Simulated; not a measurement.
Question: These are the eigenvalues of the occupied orbitals of an atom or ion with whole-number occupations (hartree). Method: scalar-relativistic Kohn-Sham, LDA (Slater exchange, Perdew-Wang correlation), spin-polarised, spherical densities, finite nucleus; Fermi nuclear charge, rms radius of each element as measured or else 0.836 A^(1/3) + 0.57 fm; computed with a radial shooting solver on a logarithmic mesh with Libxc functionals.

1s up: -3823.440
1s down: -3823.440
2s up: -702.7854
2s down: -702.7851
2p up: -592.7495
2p down: -592.7493
3s up: -174.3100
3s down: -174.3098
3p up: -143.3823
3p down: -143.3821
3d up: -114.5638
3d down: -114.5636
4s up: -42.71350
4s down: -42.71317
4p up: -32.58616
4p down: -32.58581
4d up: -21.73851
4d down: -21.73812
4f up: -10.00544
4f down: -10.00503
5s up: -8.88212
5s down: -8.88114
5p up: -5.84522
5p down: -5.84415
5d up: -2.52458
5d down: -2.52322
6s up: -1.27176
6s down: -1.26691
6p up: -0.59901
6p down: -0.58864
7s up: -0.12944
6d up: -0.05348

Which element is it, and in what charge state? The configuration may be excited. Open shells, if any, are filled with parallel spins first.

Answer: Z = 88, radium, charge 0: Ra in [Rn] 6d1 7s1. The list shows which subshells hold electrons but not how many an open one holds; the 1s level, -3823.4 hartree, gives Z - s = 87.4 by -(Z - s)^2/2, which with screening and relativity narrows Z to a few neighbours, and the depths of the outer levels then fix element, charge and occupations together.

The calculation behind this took 0.39 s of wall time on one thread (processor not recorded).
